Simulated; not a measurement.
The lawrencium ion Lr+ inside a hard spherical wall (all orbitals vanish at R), configuration held at [Rn] 5f14 7s2 and not refilled when levels cross. Calculated with a radial shooting solver on a logarithmic mesh with Libxc functionals: scalar-relativistic Kohn-Sham, PBE, spin-polarised, spherical densities, finite nucleus; Fermi nuclear charge, rms radius 5.95 fm (estimated from 0.836 A^(1/3) + 0.57 fm). Eigenvalues in eV for spin up, with the zero of energy where the potential of the charges vanishes at infinity; a dash marks a level that is unbound or too diffuse for the functional's potential to be trusted. A positive occupied level is held by the wall or, in an anion where self-interaction has pushed it up, behind a barrier. The pressure on the wall is -dE/dV.

R (bohr)  E (hartree)  kinetic (hartree)    e(6s)    e(6p)    e(5f)    e(7s)  e(6d, empty)  e(7p, empty)  pressure (GPa)
free      -37491.8372          46604.234  -78.662  -37.779  -19.776  -11.441        -8.046        -5.958               0
20        -37491.8372          46604.234  -78.662  -37.779  -19.776  -11.441        -8.046        -5.958        < 0.0001
6         -37491.8056          46604.498  -77.902  -37.047  -19.020  -10.580        -7.250        -3.531            2.76
5         -37491.7174          46605.035  -76.808  -36.015  -17.926   -8.818        -5.931         0.189            14.9
3.5       -37490.8306          46609.485  -71.537  -31.081  -12.406    4.184         1.846        22.549             305
3         -37489.4938          46615.824  -66.338  -25.817   -6.631   19.814        10.314        45.905            1100
2         -37472.6583          46685.386  -27.863   21.670   35.367   153.17        80.218        216.01           27600
1.5       -37416.6385          46890.664   68.874   149.36   117.79   453.85        247.71        565.45          239000

Time and hardware: 8 timed runs behind this took 0.33 to 0.42 s of wall time each (median 0.38 s), on one thread (processor not recorded).
